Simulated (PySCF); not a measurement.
Molecule: sum formula Ga2H4Cl2 (charge 0, singlet). SMILES: [GaH2][Cl].[Cl][GaH2]
Geometry from a B3LYP-D3(BJ)/def2-TZVP (unnamed code) optimisation:
```xyz
8

Ga     1.6909    -0.0060     0.0038
Ga    -1.6909     0.0060    -0.0038
Cl     0.0060     1.6875     0.0019
H      2.2956    -0.0098     1.4327
H      2.3020    -0.0066    -1.4224
Cl    -0.0060    -1.6875    -0.0019
H     -2.3020     0.0066     1.4224
H     -2.2956     0.0098    -1.4327
```
Charge 0, spin multiplicity 1.

Dispersion corrections to the total energy (kcal/mol) from the dftd3 and dftd4 libraries through PySCF: D3(BJ) without and D4 with the three-body term, each with the damping fitted for the functional named.

```csv
functional,D3(BJ),D4
B2PLYP,-5.47,-4.35
BHLYP,…,-9.87
BLYP,-11.86,-13.22
revPBE,…,-14.48
r2SCAN,-1.44,…
BP86,-10.10,-8.97
PBE0,-4.81,-5.41
```

**Question.** What belongs in the gaps?

**Answer.** 
- BHLYP, D3(BJ): -9.23
- revPBE, D3(BJ): -11.22
- r2SCAN, D4: -1.39
